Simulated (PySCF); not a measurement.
[AcF2]+ at several levels of theory

Computed with PySCF 2.14.0 (density fitting, no spin-orbit coupling) at the geometry relaxed with PBE0:

```xyz
3
[AcF2]+ (singlet)
Ac    0.0000    0.0000   -0.3056
F     1.7471    0.0000    0.8670
F    -1.7471    0.0000    0.8670
```

```tsv
level	basis	state	HOMO (eV)	gap (eV)	charge on Ac1 (e)	population of f-type functions on Ac1 (core shells left out)	dipole about the centre of mass (D)	largest force component (eV/Å)
PBE0	Ac Stuttgart RSC 1997 with ECP60, F def2-SVP	singlet	-15.36	8.05	1.71	0.35	6.21	0.01
HF	the same	singlet	-19.97	14.83	2.06	0.25	7.22	0.66
PBE0	Ac Stuttgart RSC 1997 with ECP60, F def2-TZVP	singlet	-15.35	8.04	1.85	0.33	6.20	0.15
```

Charges are Mulliken's, which hang on the basis. The relaxation used the grid (50, 194), these runs (75, 302) or, all-electron (x2c bases, spin-free X2C Hamiltonian), (99, 590).

What does BP86 with Ac Stuttgart RSC 1997 with ECP60, F def2-SVP give here?

state singlet, HOMO (eV) -13.67, gap (eV) 5.79, charge on Ac1 (e) 1.56, population of f-type functions on Ac1 (core shells left out) 0.39, dipole about the centre of mass (D) 5.76, largest force component (eV/Å) 0.31. Time: 7.1 s on 2 threads of Arm Neoverse V1, on a shared host, from an already converged density.

In the first row's basis the gap widens with exact exchange: 5.8 eV for BP86 (none); 8.0 eV for PBE0 (a fixed share); 14.8 eV for Hartree–Fock (rising or full at long range).
